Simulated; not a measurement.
C2H3BClNO2 (`BOC(Cl)OC#N`). The species carries charge 0 and has multiplicity 1. The geometry is a stationary point of PBE0-D4/def2-TZVP. It is one conformer, not always the lowest.

```xyz
10

B     1.196   -1.684    0.167
O     1.091   -0.390   -0.239
C    -0.121    0.215   -0.367
Cl   -0.423    0.660   -2.050
O    -0.034    1.387    0.440
C    -1.141    2.023    0.612
N    -2.113    2.613    0.801
H     2.299   -2.122    0.242
H     0.201   -2.299    0.422
H    -0.955   -0.404   -0.029
```

Problem. What is the dipole moment at ωB97M-V/def2-TZVPP? (Best estimate.)

Solution. The program gave: 3.74 D, with components (1.66, -3.34, -0.33) D in this frame, pointing from negative to positive charge.

Problem. And with PBE, r2SCAN, B3LYP? (An estimate is asked.)

Solution. The program gave: PBE 3.60 D, r2SCAN 3.78 D, B3LYP 3.75 D.

Problem. Give the Mulliken charges with ωB97M-V, r2SCAN, B3LYP in def2-TZVPP. (Estimate.)

Solution. The program gave:
```json
{"atom": "B1", "ωB97M-V": "-0.01", "r2SCAN": "0.12", "B3LYP": "0.05"}
{"atom": "O2", "ωB97M-V": "-0.22", "r2SCAN": "-0.22", "B3LYP": "-0.21"}
{"atom": "C3", "ωB97M-V": "0.18", "r2SCAN": "0.29", "B3LYP": "0.26"}
{"atom": "Cl4", "ωB97M-V": "-0.03", "r2SCAN": "-0.08", "B3LYP": "-0.08"}
{"atom": "O5", "ωB97M-V": "-0.20", "r2SCAN": "-0.19", "B3LYP": "-0.19"}
{"atom": "C6", "ωB97M-V": "0.08", "r2SCAN": "0.10", "B3LYP": "0.02"}
{"atom": "N7", "ωB97M-V": "-0.08", "r2SCAN": "-0.12", "B3LYP": "-0.04"}
{"atom": "H8", "ωB97M-V": "0.08", "r2SCAN": "0.01", "B3LYP": "0.05"}
{"atom": "H9", "ωB97M-V": "0.06", "r2SCAN": "0.00", "B3LYP": "0.02"}
{"atom": "H10", "ωB97M-V": "0.14", "r2SCAN": "0.10", "B3LYP": "0.12"}
```

B3LYP here is the variant with VWN-RPA as its local correlation; programs differ in this.

Wall-clock times of runs on this molecule (10 atoms): PBE0-D4/def2-TZVPP single point, 3.9 s; B97M-V/def2-TZVPP single point, 12 s; wB97M-V/def2-TZVPP single point, 14 s; PBE0-D4/def2-TZVP relaxation, 47 s; PBE0-D4/def2-TZVP vibrational analysis, 3.5 min. They ran on 4 threads of Arm Neoverse V2. The hosts were shared with other jobs. The program was a development build.
